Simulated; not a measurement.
FGaH3OSi (`[F][Ga][O][SiH3]`) radical. Total charge 0; spin multiplicity 2.

```xyz
7

F    -3.423    0.499    0.571
Ga   -2.075   -0.077   -0.401
O    -0.459    0.183    0.304
Si    1.120   -0.089   -0.041
H     1.717   -0.944    1.017
H     1.846    1.206   -0.097
H     1.272   -0.779   -1.354
```

What are the harmonic wavenumbers in cm⁻¹ at PBE0-D4/def2-TZVP (finite differences of forces, unscaled)? (Estimate.)

The program gave: 23, 57, 83, 177, 486, 660, 718, 732, 954, 956, 980, 1012, 2202, 2227, 2228.

Is this a minimum?

Yes, all 15 modes are real.

Give the ideal-gas thermochemistry at 298.15 K and 1 bar (rigid rotor, harmonic oscillator; point group Cs, symmetry number 1).

Zero-point energy 80.7 kJ/mol; H(298) − E = 100.6 kJ/mol; entropy 366.6 J/(mol·K), of which translation 170.1, rotation 110.9, vibration 79.8, electronic 5.8; G(298) − E = -8.7 kJ/mol. Modes under 100 cm⁻¹ are hindered rotations or soft bends, so the harmonic entropy is rough.

Wall-clock times of runs on this molecule (7 atoms): PBE0-D4/def2-TZVP vibrational analysis, 48 s; PBE0-D4/def2-TZVP relaxation, 68 s. They ran on 4 threads of Intel Xeon 6975P-C. The hosts were shared, so the times are rough. The program was a development build.
